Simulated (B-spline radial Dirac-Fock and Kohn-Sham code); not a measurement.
# Hs³⁺: non-radiative channels of the N4 vacancy

System: Hs³⁺, configuration [Rn] 5f14 6d4 7s1 (predicted ground configuration).

Input of the calculation (task.json; shells as n, l, electrons):

```json
{"items": [{
  "Z": 108,
  "q": 3,
  "cfg": [[1, 0, 2], [2, 0, 2], [2, 1, 6], [3, 0, 2], [3, 1, 6], [3, 2, 10], [4, 0, 2], [4, 1, 6], [4, 2, 10], [4, 3, 14], [5, 0, 2], [5, 1, 6], [5, 2, 10], [5, 3, 14], [6, 0, 2], [6, 1, 6], [6, 2, 4], [7, 0, 1]],
  "A": 269,
  "rrms": 5.9666,
  "do": ["binding", "quiet", "decay"],
  "holes": ["K", "L1", "L2", "L3", "M1", "M2", "M3", "M4", "M5", "N1", "N2", "N3", "N4", "N5", "N6", "N7"]
}]}
```

Launch: `python xray_run.py task.json out`

These are calculated numbers from a B-spline atomic structure program; the model is independent-particle radiative and Coulomb Auger rates from relativistic LDA hole-state orbitals, with Dirac-Fock energies. Kinetic energies are configuration averages from the vacuum level; the two-hole energies are estimated from single-hole states.

```
transition  kinetic energy (eV)  width (meV)  share (%)
   N4-N6O3                111.0          930       14.9
   N4-N6O4                263.8          946       15.2
   N4-N6O5                288.0          970       15.6
   N4-N7O4                291.6          979       15.7
   N4-N6P1                    –          211        3.4
   N4-N6P2                446.1          183        2.9
   N4-N6O7                473.0          140        2.3
   N4-N6P3                480.3          150        2.4
   N4-O4O5                909.1          183        2.9
   N4-O4O7               1092.6          175        2.8
```

A dash stands for an energy that rests on an unreliable hole state.

Coster-Kronig rates are the weakest part of this model and often come out 1.5 to 2.5 times too large. The listed channels hold 78 % of the non-radiative rate. Summed by principal shells, of 6.23 eV in all: NNO 67.9 %, NOO 17.7 %, NNP 11.9 %, NOP 2.0 %, NNQ 0.3 %.
